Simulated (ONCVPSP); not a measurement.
# Pu (Z = 94): excitation energies, all-electron against ONCV

```
Element                 : Pu (Z = 94)
Generator               : ONCVPSP 4.0.1
Type                    : optimised norm-conserving Vanderbilt (ONCV)
Functional              : PBE
Relativity              : scalar-relativistic
Frozen core             : [Xe] 4f14 5d10
Valence charge          : 16
Reference configuration : 5f5 6s2 6p6 6d1 7s2
Partial waves           : 6s+7s: rc 2.25 bohr, ncon 3, nbas 8, qcut 5.1 1/bohr, 2 projectors; 6p: rc 2.40 bohr, ncon 4, nbas 7, qcut 5.6 1/bohr, 2 projectors, debl 3.9 Ha; 6d: rc 4.00 bohr, ncon 4, nbas 9, qcut 3.5 1/bohr, 2 projectors, debl 0.9 Ha; 5f: rc 1.55 bohr, ncon 4, nbas 9, qcut 11.8 1/bohr, 2 projectors, debl 2 Ha
Local potential         : polynomial inside 1.55 bohr (lpopt 3, dvloc0 2 Ha)
Core correction         : Teter function, fcfact 4.75, rcfact 1.35
```

Energies are relative to the spin-unpolarised reference configuration 5f5 6s2 6p6 6d1 7s2; without spin polarisation the order of configurations can differ from experiment. Not all tests gave a result: 1 of 4 tests not solved or not reliable.

```csv
valence configuration,charge,ΔE all-electron (eV),error AE − PS (meV)
5f6 6s2 6p6 6d0 7s2,0,-1.828,-101
5f6 6s2 6p6 6d0 7s1,+1,4.501,-99
5f6 6s2 6p6 6d0 7s0,+2,16.221,-89
```

Levels in the configuration 5f6 6s2 6p6 6d0 7s0:

```json
{"level": "5f", "all-electron (eV)": "-15.214", "pseudo (eV)": "-15.160"}
{"level": "6s", "all-electron (eV)": "-62.414", "pseudo (eV)": "-62.173"}
{"level": "6p", "all-electron (eV)": "-35.738", "pseudo (eV)": "-35.667"}
```

Note: no bound ghost flagged; GHOST(+) flagged for s at 90.5 eV.

The ONCVPSP run behind this took 5.8 s on one thread (processor not recorded).
